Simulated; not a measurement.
Species: Ac31+. Configuration: [Kr] 4d10 4f12 (the NIST ground configuration). Method: scalar-relativistic Kohn-Sham, SCAN, spin-polarised, spherical densities, finite nucleus; open shells are filled with parallel spins first (spin-orbit coupling, left out, can overturn this in heavy ions); meta-GGA in the generalised Kohn-Sham scheme; Fermi nuclear charge, rms radius 5.6697 fm; computed with a radial shooting solver on a logarithmic mesh with Libxc functionals.

Unscreened Slater integrals over Kohn-Sham orbitals (hartree). They are taken over the spin-up orbitals.

integral     value
F0(4f,4f)   2.5736
F2(4f,4f)   1.3466
F4(4f,4f)  0.87436
F6(4f,4f)  0.63825
F0(4f,4d)   2.5015
F2(4f,4d)   1.2516
F4(4f,4d)  0.81365
G1(4f,4d)   1.3498
G3(4f,4d)  0.90819
G5(4f,4d)  0.66034
F0(4f,4p)   2.5341
F2(4f,4p)   1.2869
G2(4f,4p)   1.0681
G4(4f,4p)  0.76941
F0(4d,4d)   2.4703
F2(4d,4d)   1.2634
F4(4d,4d)  0.85567
F0(4d,4p)   2.4985
F2(4d,4p)   1.2863
G1(4d,4p)   1.6166
G3(4d,4p)   1.0273
F0(4p,4p)   2.5328
F2(4p,4p)   1.3247

Derived for the open shells (J is the average intra-shell exchange parameter used in DFT+U). 4f: F4/F2 = 0.649, F6/F2 = 0.474, J = (286 F2 + 195 F4 + 250 F6)/6435 = 0.1111 hartree.

The run behind this took 0.17 s (wall time) on one thread (processor not recorded).
